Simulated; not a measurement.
Results of a calculation; reference values are marked as such.
Task: The mean radii <r> (bohr) of the occupied orbitals of an atom or ion are listed with their occupations. Level of theory: Dirac Kohn-Sham, LB94 model potential, spin-unpolarised, spherical densities, finite nucleus; Fermi nuclear charge, rms radius of each element as measured or else 0.836 A^(1/3) + 0.57 fm (a radial shooting solver on a logarithmic mesh with Libxc functionals).

| orbital | occ. | <r> |
|---|---|---|
| 1s1/2 | 2 | 0.01479 |
| 2s1/2 | 2 | 0.06138 |
| 2p1/2 | 2 | 0.04999 |
| 2p3/2 | 4 | 0.05955 |
| 3s1/2 | 2 | 0.1596 |
| 3p1/2 | 2 | 0.1503 |
| 3p3/2 | 4 | 0.1675 |
| 3d3/2 | 4 | 0.1449 |
| 3d5/2 | 6 | 0.1501 |
| 4s1/2 | 2 | 0.3499 |
| 4p1/2 | 2 | 0.3491 |
| 4p3/2 | 4 | 0.3845 |
| 4d3/2 | 4 | 0.3839 |
| 4d5/2 | 6 | 0.3947 |
| 4f5/2 | 6 | 0.3904 |
| 4f7/2 | 8 | 0.3959 |
| 5s1/2 | 2 | 0.7334 |
| 5p1/2 | 2 | 0.7647 |
| 5p3/2 | 4 | 0.8373 |
| 5d3/2 | 4 | 0.9287 |
| 5d5/2 | 2 | 0.9509 |

Name the element and its charge. Open shells, if any, fill j = l - 1/2 first.

Result: Z = 87, francium, charge +13: Fr13+ in [Xe] 4f14 5d6. The 1s radius gives Z: for a bare nucleus <r> = (2 gamma + 1)/(2Z) with gamma = sqrt(1 - (Z/c)^2), 0.01463 bohr for Z = 87, and screening makes it slightly larger (0.01479 here). The occupations add up to 74, and the charge is Z minus that.

The run behind this needed 0.24 s of wall time on one thread (processor not recorded).
